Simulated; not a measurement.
K+, 18 electrons, occupied as [Ar] 4s(up 0, down 0). Calculated with a radial shooting solver on a logarithmic mesh with Libxc functionals: scalar-relativistic Kohn-Sham, PBE, spin-polarised, spherical densities, finite nucleus; Fermi nuclear charge, rms radius 3.4349 fm.

Unscreened Slater integrals over Kohn-Sham orbitals (hartree). They are taken over the spin-up orbitals.

integral      value
F0(3p,3p)   0.63524
F2(3p,3p)   0.31706
F0(3p,3s)   0.67062
G1(3p,3s)   0.44294
F0(3p,2p)   0.87080
F2(3p,2p)   0.15233
G0(3p,2p)  0.059603
G2(3p,2p)  0.060541
F0(3s,3s)   0.71212
F0(3s,2p)   0.94990
G1(3s,2p)  0.072067
F0(2p,2p)    2.6128
F2(2p,2p)    1.2183

Timing: the calculation behind this took 0.2 s of wall time on one thread (processor not recorded).
